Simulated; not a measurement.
H₉Si₄, charge +1, singlet, at a GFN2-xTB geometry (a state made from the parent by changing its charge), atoms displaced at random by about 0.08 Å a coordinate; HF/6-31G, gradient.

Input for the program:
Input:
```yaml
crystal:
  periodic: [false, false, false]
  atoms:
    - {symbol: Si, position_ang: [0.00408002, 2.13008019, 0.16197798]}
    - {symbol: Si, position_ang: [-0.09775877, -0.04561877, -0.51510143]}
    - {symbol: Si, position_ang: [-1.92792639, -1.13354124, 0.25598164]}
    - {symbol: Si, position_ang: [2.14367865, -0.76718764, -0.06480865]}
    - {symbol: H, position_ang: [-0.31623367, 3.42206328, -0.56433296]}
    - {symbol: H, position_ang: [-0.08490641, 2.58597009, 1.47918375]}
    - {symbol: H, position_ang: [-0.29126662, 0.11976750, -2.05447281]}
    - {symbol: H, position_ang: [-2.07558195, -2.46788369, -0.23538827]}
    - {symbol: H, position_ang: [-3.32139366, -0.31882806, 0.11096718]}
    - {symbol: H, position_ang: [-1.76603655, -1.31506376, 1.82931492]}
    - {symbol: H, position_ang: [2.30199404, -2.26376726, -0.59445344]}
    - {symbol: H, position_ang: [3.12896648, 0.05331855, -0.74142841]}
    - {symbol: H, position_ang: [2.20464904, -0.96457705, 1.40914393]}
basis:
  gaussian:
    orbitals: 6-31G
hamiltonian:
  xc: hf
total_charge: 1
output: {forces: true}
```

Write the output that the program gives for this input, abridged.


```
Functional definition: HF
848 factors; integrals over basis functions are off by at most 2.0e-4 eV
mean field evaluation 1: about -31574.8745 eV, gradient 1.5e1 eV
mean field evaluation 2: about -31574.8815 eV, gradient 1.5e1 eV
mean field evaluation 4: about -31576.1706 eV, gradient 1.2e0 eV
mean field evaluation 8: about -31576.1831 eV, gradient 8.1e-3 eV
mean field -31576.18314756 eV, -1160.4033275670 hartree, gradient 1.6e-5 eV, S^2 0.000000; 0 other end points of the search recorded, 0 dependent functions left out
the calculation of the forces begins
reference -31576.18314756 eV, -1160.4033275670 hartree; 32, 32 occupied and 38, 38 virtual orbitals, 848 factors
Total energy: -31576.18314756 eV, -1160.4033275670 hartree
Atom 0 at     0.004080     2.130080     0.161978 Å, force    -1.526351     1.691280    -1.434356 eV/Å
Atom 1 at    -0.097759    -0.045619    -0.515101 Å, force     1.378339    -0.061323    -2.739628 eV/Å
Atom 2 at    -1.927926    -1.133541     0.255982 Å, force    -3.063052     0.627647     3.438168 eV/Å
Atom 3 at     2.143679    -0.767188    -0.064809 Å, force    -0.199484    -3.327789    -0.088405 eV/Å
Atom 4 at    -0.316234     3.422063    -0.564333 Å, force     0.531201    -0.687738    -0.304079 eV/Å
Atom 5 at    -0.084906     2.585970     1.479184 Å, force     0.372173     0.226538     2.218901 eV/Å
Atom 6 at    -0.291267     0.119767    -2.054473 Å, force     0.282721     0.001885     1.096571 eV/Å
Atom 7 at    -2.075582    -2.467884    -0.235388 Å, force     0.141870    -0.906305    -0.848845 eV/Å
Atom 8 at    -3.321394    -0.318828     0.110967 Å, force     1.826475    -0.751398    -0.133954 eV/Å
Atom 9 at    -1.766037    -1.315064     1.829315 Å, force     0.000893     0.332565    -1.462530 eV/Å
Atom 10 at     2.301994    -2.263767    -0.594453 Å, force    -0.336291     1.596388     0.279430 eV/Å
Atom 11 at     3.128966     0.053319    -0.741428 Å, force     0.355693     0.691413    -0.040415 eV/Å
Atom 12 at     2.204649    -0.964577     1.409144 Å, force     0.235811     0.566837     0.019141 eV/Å
Dipole moment:     0.169619     1.079786     0.041784 e Å
```
